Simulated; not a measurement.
A set of 12 reactions (redistribution), with CCSD(T)/CBS values in kJ/mol:

```tsv
reaction	ΔE
`C[Si](F)(F)N=C=O` + `C[CH2][Zn][F]` → `O=C=N[Si](F)(F)F` + `C[CH2][Zn][CH3]`	-24.6
`F[CH2][GeH2][SH]` + `C[SiH2]BN` → `C[SiH2][GeH2][SH]` + `NBCF`	-73.5
`[SiH3][O][GeH2][O][SiH3]` + `COB(S)S` → `[SiH3][O][GeH2][SH]` + `COB(S)O[SiH3]`	-56.5
`[CH3][AlH][O][SiH](F)F` + `CO[SiH2]S[SiH3]` → `CO[SiH2]S[SiH](F)F` + `[CH3][AlH][O][SiH3]`	41.3
`FB[Si](Cl)(Cl)Cl` + `N[SiH](F)Cl` → `F[Si](Cl)(Cl)Cl` + `N[SiH](Cl)BF`	16.9
`FCO[SiH2][SeH]` + `O[SiH]1[NH][AlH]1` → `[SeH][SiH]1[NH][AlH]1` + `O[SiH2]OCF`	-12.7
`[F][Sn]([Cl])([Cl])[Br]` + `O[SiH](O)S` → `[OH][Sn]([F])([Cl])[Br]` + `O[SiH](S)Cl`	61.1
`CO[Si](O)(Cl)Cl` + `O[SiH2]CBS` → `O[SiH2]C[Si](O)(Cl)Cl` + `COBS`	-24.9
`O/C([SiH3])=C/[SiH3]` + `C[O][Cd][OH]` → `[OH][Cd][O][SiH3]` + `C/C=C(\O)[SiH3]`	-177.5
`BB(Cl)OC` + `[SiH3][SiH2][SiH3]` → `COBCl` + `B[SiH2][SiH2][SiH3]`	-8.4
`OC[SiH2]O` + `[BH2][AlH][SbH2]` → `OC[SiH2][SbH2]` + `[BH2][AlH][OH]`	-19.4
`C[O][SnH]([F])[O]C` + `[OH][Zr]([OH])([SH])[Cl]` → `C[O][SnH]([F])[Cl]` + `C[O][Zr]([OH])([OH])[SH]`	-37.9
```

Calculated with an electronic-structure code (gas phase, PBE0-D4/def2-TZVP geometries, no zero-point term in ΔE). CCSD(T)/CBS is the MP2 limit (def2-TZVPP, def2-QZVPP) plus CCSD(T) − MP2 in def2-TZVPP, frozen cores. This one scheme is used for every species. Double bonds are as drawn, so ΔE can hold a change between cis and trans. Functionals use def2-TZVPP. B3LYP here is the variant with VWN-RPA as its local correlation; programs differ in this. Elements past krypton have def2 core potentials. For Br, Cd, Ge, Sb, Se, Sn, Zr outer-core shells are correlated without core-valence functions, which leaves a few kJ/mol of doubt a bond. Scalar relativity is left out up to krypton. One conformer a species, not always the lowest.

Task: Give the mean, mean absolute and largest difference (level minus CCSD(T)/CBS, kJ/mol) for: PBE0-D4, B3LYP-D4, ωB97X-V, ωB97M-V, B2PLYP, PBE, r2SCAN, PBE0, B3LYP, CCSD/def2-TZVPP, CCSD(T)/def2-TZVPP, MP2/def2-QZVPP, HF/CBS(def2), CCSD/CBS(def2). (Estimate.)

Result: Computed: 
```json
{"level": "PBE0-D4", "mean": "0.0", "mean absolute": "3.2", "largest": "12.2"}
{"level": "B3LYP-D4", "mean": "0.0", "mean absolute": "3.8", "largest": "10.8"}
{"level": "ωB97X-V", "mean": "0.4", "mean absolute": "2.6", "largest": "6.2"}
{"level": "ωB97M-V", "mean": "-0.7", "mean absolute": "2.4", "largest": "-4.9"}
{"level": "B2PLYP", "mean": "-0.2", "mean absolute": "1.6", "largest": "-3.6"}
{"level": "PBE", "mean": "1.2", "mean absolute": "4.9", "largest": "21.7"}
{"level": "r2SCAN", "mean": "0.4", "mean absolute": "2.2", "largest": "8.6"}
{"level": "PBE0", "mean": "0.2", "mean absolute": "2.9", "largest": "10.1"}
{"level": "B3LYP", "mean": "0.2", "mean absolute": "3.2", "largest": "7.1"}
{"level": "CCSD/def2-TZVPP", "mean": "-0.4", "mean absolute": "2.0", "largest": "-5.9"}
{"level": "CCSD(T)/def2-TZVPP", "mean": "-0.3", "mean absolute": "1.4", "largest": "-6.1"}
{"level": "MP2/def2-QZVPP", "mean": "-1.1", "mean absolute": "2.0", "largest": "-6.8"}
{"level": "HF/CBS(def2)", "mean": "0.9", "mean absolute": "6.9", "largest": "-15.9"}
{"level": "CCSD/CBS(def2)", "mean": "-0.1", "mean absolute": "1.4", "largest": "-3.6"}
```

The largest T1 diagnostic in the set is 0.017, for `C[O][Cd][OH]` (customary mark 0.02).

CCSD(T)/CBS is a level of theory with its own doubt, and the functionals carry their triple-zeta basis error, so these figures describe this set and don't rank the functionals.

Wall times of runs on species here (5 to 13 atoms): PBE0-D4/def2-TZVPP single point (48 runs), 1.4 to 12 s each on 2 to 8 threads, plus one NVIDIA H100 GPU for 5 of the runs; wB97X-V/def2-TZVPP single point (48 runs), 2.1 to 25 s each on 2 to 8 threads, plus one NVIDIA H100 GPU for 5 of the runs; wB97M-V/def2-TZVPP single point (48 runs), 2.7 to 35 s each on 2 to 8 threads, plus one NVIDIA H100 GPU for 5 of the runs; MP2/def2-QZVPP single point (45 runs), 2.8 to 52 s each on 2 to 8 threads, plus one NVIDIA H100 GPU for 7 of the runs; PBE0-D4/def2-TZVP relaxation (48 runs), 7.5 s to 3.7 min each on 2 to 8 threads, plus one NVIDIA H100 GPU for 9 of the runs; PBE0-D4/def2-TZVP vibrational analysis (31 runs), 39 s to 4.6 min each on 2 to 8 threads, plus one NVIDIA H100 GPU for 2 of the runs. They ran on various AMD EPYC, Arm Neoverse and Intel Xeon processors (where recorded). Some hosts and some GPUs were shared, so the times are rough. The program was a development build.
